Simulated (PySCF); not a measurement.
Molecule: SMILES O=[N+]([O-])c1ccco1, C4H3NO3.

Cartesian coordinates in Å; atom numbers follow the order of the lines, from 1:
```xyz
11

O     2.546   -0.979   -0.753
N     2.026   -0.059   -0.167
O     2.592    0.877    0.360
C     0.598   -0.051   -0.072
C    -0.243    0.837    0.535
C    -1.547    0.320    0.300
C    -1.373   -0.827   -0.426
O    -0.069   -1.054   -0.653
H     0.058    1.731    1.073
H    -2.495    0.742    0.627
H    -2.063   -1.559   -0.837
```

Geometry PBE0-D3(BJ)/def2-SVP throughout; GIAO in PySCF 2.14, gas phase, one conformer, non-relativistic; equivalent atoms averaged; functional PBE0.

For orientation, def2-SVP gives these absolute shieldings σ: O1/O3 -238.7, O8 61.0, N2 -85.5, C4 42.6, C6 82.3, C5 83.7, H11 24.29, H9 24.19, H10 24.86 ppm.

A run gave: O1/O3 -223.7, O8 59.7, N2 -82.2, C4 43.2, C6 83.7, C5 84.4, H11 23.80, H9 23.87, H10 24.68 ppm (absolute shieldings σ).

Q: Which basis set was used in that run?
A. def2-TZVP
B. cc-pVTZ
C. cc-pVDZ
D. aug-cc-pVDZ

A: D. O1/O3 tells them apart best: aug-cc-pVDZ gives -223.7, def2-TZVP gives -263.9, cc-pVTZ gives -258.9, cc-pVDZ gives -237.9 ppm.

Wall times with 11 atoms in the input: PBE0/def2-SVP NMR shielding, 11 s; PBE0/cc-pVDZ NMR shielding, 12 s; PBE0/aug-cc-pVDZ NMR shielding, 26 s; PBE0/def2-TZVP NMR shielding, 34 s; PBE0/cc-pVTZ NMR shielding, 39 s. They ran on one thread of Arm Neoverse V2. This isn't a like-for-like benchmark. The hosts were shared, so the times are rough.
